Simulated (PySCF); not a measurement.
The multiplicity was assumed; other spin states weren't computed. The geometry has C3h symmetry (within 0.05 Å) and had no frequency check at the DFT level, so a distortion to lower symmetry isn't ruled out.

Delta-SCF ions had no search for a lower state. Excitations are Tamm–Dancoff values on a coarser integration grid. The basis has no diffuse functions, so Rydberg states are missing or too high.

## B9N9 cluster started as three stacked hexagons (charge 0, multiplicity 1)

All values below come from ωB97X-D3(BJ)/def2-SVP // PBE0-D3(BJ)/def2-SVP (PySCF 2.14.0).

The HOMO is -10.87 eV. The dipole moment comes out as 0.00 D and the LUMO is 0.96 eV. The HOMO–LUMO gap is 11.83 eV, the S1 excitation (TDA) is 6.47 eV and the S1 oscillator strength is 0.000. The T1 excitation (TDA) is 6.01 eV, the S1–T1 gap (TDA) comes out as 0.45 eV and the vertical ionisation energy (Delta-SCF) comes out as 10.79 eV. The total energy comes out as -716.7403 Ha. The cost comes out as about 40 core-minutes (a rough figure).

```xyz
18

B      1.4157    -0.0136     1.1528
N      0.7894     1.2748     1.3296
B     -0.6945     1.2263     1.1609
N     -1.4969     0.0386     1.3319
B     -0.7131    -1.2212     1.1549
N      0.7167    -1.3234     1.3233
N      2.2950    -0.3432    -0.0062
B      0.5820     1.8736     0.0033
N     -0.8503     2.1592     0.0074
B     -1.9134    -0.4328     0.0034
N     -1.4447    -1.8160    -0.0011
B      1.3315    -1.4409    -0.0067
B      1.4103    -0.0079    -1.1595
N      0.7832     1.2814    -1.3269
B     -0.6999     1.2321    -1.1515
N     -1.5031     0.0452    -1.3247
B     -0.7185    -1.2154    -1.1576
N      0.7105    -1.3168    -1.3332
```
